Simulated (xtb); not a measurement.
C5H11N2, doublet, geometry from GFN2-xTB of the parent state (the spin is typed, not shown lowest); GFN2-xTB (xtb).

Here is a job for xtb.
```
$ xtb mol.xyz --gfn 2 --chrg 0 --uhf 1 --json

# file mol.xyz
18

C      2.54633656     0.34613736     0.04126230
C      1.01659727     0.59806744    -0.13674803
N      0.45094667     1.49651782    -0.70529373
N      0.36602343    -0.57276357     0.63718732
C     -1.03838185    -0.79589937     0.39669959
C     -1.80856950     0.44788034     0.83386891
C     -1.35572873    -1.09781319    -1.08108936
H      2.78656341     0.17722451     1.09263820
H      2.86783606    -0.52840364    -0.53383155
H      3.09633348     1.21632692    -0.31724544
H      0.89088290    -1.42013345     0.42737675
H     -1.36062988    -1.67035360     1.00641352
H     -1.35494912     1.27273857     0.27573907
H     -1.67252320     0.62004679     1.89963496
H     -2.87248598     0.35556613     0.61307309
H     -2.42631140    -1.23372109    -1.23984936
H     -1.00079041    -0.24767044    -1.65952531
H     -0.83423889    -1.99813603    -1.41163928
```

What the program printed (banner, timings and long lists left out):

```
   ID    Z sym.   atoms
    1    6 C      1, 2, 5-7
    2    7 N      3, 4
    3    1 H      8-18

           -------------------------------------------------
          |                Calculation Setup                |
           -------------------------------------------------

           -------------------------------------------------
          |                 G F N 2 - x T B                 |
           -------------------------------------------------

          ...................................................
          :                      SETUP                      :
          :.................................................:
          :  # basis functions                  39          :
          :  # atomic orbitals                  39          :
          :  # shells                           25          :
          :  # electrons                        41          :
          :  max. iterations                   250          :
          :  Hamiltonian                  GFN2-xTB          :
          :  restarted?                      false          :
          :  GBSA solvation                  false          :
          :  PC potential                    false          :
          :  electronic temp.          300.0000000     K    :
          :  accuracy                    1.0000000          :
          :  -> integral cutoff          0.2500000E+02      :
          :  -> integral neglect         0.1000000E-07      :
          :  -> SCF convergence          0.1000000E-05 Eh   :
          :  -> wf. convergence          0.1000000E-03 e    :
          :  Broyden damping             0.4000000          :
          :  net charge                          0          :
          :  unpaired electrons                  1          :
          ...................................................

 iter      E             dE          RMSdq      gap      omega  full diag
   1    -22.3332321 -0.223332E+02  0.313E+00    3.85       0.0  T
   2    -22.3564156 -0.231835E-01  0.186E+00    4.38       1.0  T
   3    -22.3561934  0.222222E-03  0.109E+00    3.94       1.0  T
   4    -22.3633873 -0.719386E-02  0.363E-01    4.18       1.0  T
   5    -22.3645585 -0.117129E-02  0.154E-01    4.16       1.0  T
   6    -22.3647662 -0.207626E-03  0.468E-02    4.14       1.0  T
   7    -22.3647668 -0.663332E-06  0.164E-02    4.14       1.4  T
   8    -22.3647679 -0.108223E-05  0.359E-03    4.14       6.6  T
[...]
         :: total energy             -22.060536862629 Eh    ::
[...]

 ---------------------------------------------------------------------------
     #   Z sym  total        # sym  WBO       # sym  WBO       # sym  WBO
 ---------------------------------------------------------------------------
     1   6 C    3.981 --    10 H    0.984     8 H    0.975     9 H    0.974
                             2 C    0.913
     2   6 C    3.957 --     3 N    2.102     1 C    0.913     4 N    0.910
     3   7 N    2.576 --     2 C    2.102     4 N    0.197
     4   7 N    3.176 --     5 C    1.019    11 H    0.948     2 C    0.910
                             3 N    0.197
     5   6 C    3.981 --     4 N    1.019     6 C    1.010     7 C    0.987
                            12 H    0.937
     6   6 C    3.992 --     5 C    1.010    14 H    0.984    15 H    0.984
                            13 H    0.934
     7   6 C    3.995 --    18 H    0.987     5 C    0.987    16 H    0.986
                            17 H    0.976
     8   1 H    0.996 --     1 C    0.975
     9   1 H    0.998 --     1 C    0.974
    10   1 H    0.997 --     1 C    0.984
    11   1 H    0.978 --     4 N    0.948
    12   1 H    0.998 --     5 C    0.937
    13   1 H    0.992 --     6 C    0.934
    14   1 H    0.998 --     6 C    0.984
    15   1 H    0.998 --     6 C    0.984
    16   1 H    0.998 --     7 C    0.986
    17   1 H    0.997 --     7 C    0.976
    18   1 H    0.999 --     7 C    0.987
 ---------------------------------------------------------------------------

Topologies differ in total number of bonds
Writing topology from bond orders to xtbtopo.mol

molecular dipole:
                 x           y           z       tot (Debye)
 q only:        0.097      -0.790       0.313
   full:        0.332      -1.319       0.281       3.531
molecular quadrupole (traceless):
                xx          xy          yy          xz          yz          zz
 q only:        4.855      -0.876      -2.889       0.230       1.656      -1.967
  q+dip:        6.214      -0.889      -3.098      -0.043       2.202      -3.117
   full:        6.486      -0.596      -3.507      -0.247       2.978      -2.980

           -------------------------------------------------
          | TOTAL ENERGY              -22.060536862629 Eh   |
          | GRADIENT NORM               0.086654390669 Eh/α |
          | HOMO-LUMO GAP               4.142667645921 eV   |
           -------------------------------------------------

normal termination of xtb
```
